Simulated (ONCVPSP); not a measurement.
**Which change was made? (Np, ONCV)**

```json
{
 "Element": "Np",
 "Generator": "ONCVPSP 4.0.1",
 "Type": "optimised norm-conserving Vanderbilt (ONCV)",
 "Functional": "PBE",
 "Relativity": "scalar-relativistic",
 "Frozen core": "[Xe] 4f14",
 "Valence charge": "25",
 "Reference configuration": "5d10 5f4 6s2 6p6 6d1 7s1.5 (charge +0.5)",
 "Partial waves": "6s+7s: rc 2.40 bohr, ncon 4, nbas 7, qcut 6.4 1/bohr, 2 projectors; 6p: rc 2.85 bohr, ncon 4, nbas 7, qcut 4.2 1/bohr, 2 projectors, debl 1.4 Ha; 5d+6d: rc 1.55 bohr, ncon 5, nbas 10, qcut 9.8 1/bohr, 2 projectors; 5f: rc 1.55 bohr, ncon 3, nbas 8, qcut 13.3 1/bohr, 2 projectors, debl 3.8 Ha",
 "Local potential": "polynomial inside 1.10 bohr (lpopt 5, dvloc0 2 Ha)",
 "Core correction": "Teter function fitted to the true core (icmod 2), fcfact 0.6"
}
```

Cutoffs, loose and tight: the cutoffs (Ha) at which the residual kinetic energy of the hardest occupied pseudo-wave falls to 1 and 0.1 mHa per electron. They do not see the model core or the augmentation charge, which bear on the density cutoff. Test errors are all-electron minus pseudo excitation energies from the reference, over the configurations 5d10 5f4 6s2 6p6 6d1 7s2; 5d10 5f4 6s2 6p6 6d1 7s1; 5d10 5f4 6s2 6p6 6d1 7s0; 5d10 5f4 6s1 6p6 6d1 7s2; variants that change the core or the reference have their own tests. The largest error is taken over the tests solved by every variant that gives reliable tests at all, those not shown here included: 5d10 5f4 6s1 6p6 6d1 7s2; 5d10 5f4 6s2 6p6 6d1 7s1; 5d10 5f4 6s2 6p6 6d1 7s2.

The base gives: outcome: generated; cutoff, loose: 53 Ha; cutoff, tight: 61 Ha; bound ghosts: s, p; GHOST(+) flags above zero: none; largest test error (meV): -73.

Q: After one change the result is: outcome: generated; cutoff, loose: 53 Ha; cutoff, tight: 62 Ha; bound ghosts: s, p3/2, p1/2; GHOST(+) flags above zero: none; largest test error (meV): -23. Which change was it?
A. core [Xe] 4f14 5d10, valence charge 15; reference 5f4 6s2 6p6; waves now 6s: rc 1.80 bohr, ncon 3, nbas 8, qcut 6.1 1/bohr, 2 projectors, debl 1.7 Ha; 6p: rc 2.70 bohr, ncon 3, nbas 7, qcut 5.8 1/bohr, 2 projectors, debl 2.3 Ha; d scattering state at 0.09 Ha: rc 2.85 bohr, ncon 4, nbas 9, qcut 3.8 1/bohr, 1 projector; 5f: rc 1.55 bohr, ncon 4, nbas 8, qcut 12 1/bohr, 2 projectors, debl 3.8 Ha; local potential polynomial inside 1.35 bohr (lpopt 3, dvloc0 0 Ha)
B. fully relativistic
C. s: qcut 4.8; p: qcut 3.1; d: qcut 7.3; f: qcut 10

A: B. The others give: core [Xe] 4f14 5d10, valence charge 15; reference 5f4 6s2 6p6; waves now 6s: rc 1.80 bohr, ncon 3, nbas 8, qcut 6.1 1/bohr, 2 projectors, debl 1.7 Ha; 6p: rc 2.70 bohr, ncon 3, nbas 7, qcut 5.8 1/bohr, 2 projectors, debl 2.3 Ha; d scattering state at 0.09 Ha: rc 2.85 bohr, ncon 4, nbas 9, qcut 3.8 1/bohr, 1 projector; 5f: rc 1.55 bohr, ncon 4, nbas 8, qcut 12 1/bohr, 2 projectors, debl 3.8 Ha; local potential polynomial inside 1.35 bohr (lpopt 3, dvloc0 0 Ha) → outcome: failed: ERROR pspot: first pseudo wave function has node, program will stop | s: qcut 4.8; p: qcut 3.1; d: qcut 7.3; f: qcut 10 → outcome: generated; cutoff, loose: 137 Ha; cutoff, tight: 160 Ha; bound ghosts: s, p, d; GHOST(+) flags above zero: none; largest test error (meV): -142.

Cost: 4 timed runs behind this (1 unconverged or failed) lasted 0.57 to 22 s of wall time each, on one thread (processor not recorded).
